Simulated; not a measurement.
Species: Si29H35(NH2)1 nanodot, groups spread as far apart as possible, charge 0, multiplicity 1, gas phase. Level: PBE0-D3(BJ)/def2-SVP // PBE-D3(BJ)/def2-SVP.  1 Ha = 27.2114 eV.

| state (all at the geometry of the parent) | total energy (Ha) |
|---|---|
| parent, N electrons | -8466.70432 |
| N − 1 electrons | -8466.41919 |
| N + 1 electrons | -8466.73749 |

Question: Work out the vertical ionisation energy, the vertical electron affinity, and from them the chemical potential μ = −(IE + EA)/2, the hardness η = IE − EA and the electrophilicity μ²/(2η).

Answer: IE = E(N − 1) − E(N) = 0.28513 Ha = 7.76 eV. EA = E(N) − E(N + 1) = 0.03317 Ha = 0.90 eV. Both are measured against an electron at rest far away. Fundamental gap IE − EA = 6.86 eV. The basis has no diffuse functions, which puts the anion too high, so the affinity is too small and the gap too large. μ = −(7.76 + 0.90)/2 = -4.33 eV. η = 6.86 eV. μ²/(2η) = 1.37 eV.
